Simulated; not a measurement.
The numbers below are computed, except where a source is named.
All-electron atom: Bh5+ in [Rn] 5f14 6d2. Level of theory: scalar-relativistic Kohn-Sham, PBE, spin-polarised, spherical densities, finite nucleus; open shells are filled with parallel spins first (spin-orbit coupling, left out, can overturn this in heavy ions); Fermi nuclear charge, rms radius 5.97 fm (estimated from 0.836 A^(1/3) + 0.57 fm) (a radial shooting solver on a logarithmic mesh with Libxc functionals).

Normalised radial functions P(r) = r R(r), r in bohr:

r	6p down	5f up	6d down
0.002076	0.0143	0.0000	0.0001
0.002813	0.0225	0.0000	0.0003
0.003783	0.0347	0.0000	0.0007
0.005086	0.0525	0.0000	0.0015
0.006837	0.0778	0.0001	0.0031
0.009267	0.1125	0.0003	0.0067
0.01246	0.1531	0.0009	0.0136
0.01675	0.1929	0.0025	0.0267
0.0227	0.2150	0.0070	0.0509
0.03052	0.1897	0.0181	0.0891
0.04103	0.0898	0.0445	0.1413
0.05517	-0.0828	0.1013	0.1936
0.07477	-0.2561	0.2126	0.2089
0.1005	-0.2655	0.3826	0.1330
0.1352	-0.0158	0.5769	-0.0502
0.1817	0.3264	0.6753	-0.2465
0.2463	0.3371	0.4942	-0.2546
0.3311	-0.1425	-0.0340	0.0270
0.4452	-0.5673	-0.7162	0.3687
0.5985	-0.2834	-1.1655	0.3725
0.8111	0.5368	-1.1476	-0.0765
1.091	1.0408	-0.8076	-0.6150
1.466	0.9093	-0.4242	-0.8734
1.987	0.4580	-0.1560	-0.7431
2.672	0.1363	-0.0384	-0.4143
3.592	0.0207	-0.0054	-0.1386
4.829	0.0013	-0.0003	-0.0244

6p down: eigenvalue -97.667 eV, 4 radial nodes at r = 0.0484, 0.137, 0.308, 0.669 bohr, <r> = 1.29 bohr, 90 % of the charge inside 1.84 bohr. 5f up: eigenvalue -92.352 eV, 1 radial node at r = 0.326 bohr, <r> = 0.825 bohr, 90 % of the charge inside 1.27 bohr. 6d down (empty): eigenvalue -53.390 eV, 3 radial nodes at r = 0.126, 0.324, 0.779 bohr, <r> = 1.75 bohr, 90 % of the charge inside 2.54 bohr.

Time and hardware: the run behind this took 0.34 s of wall time on one thread (processor not recorded).
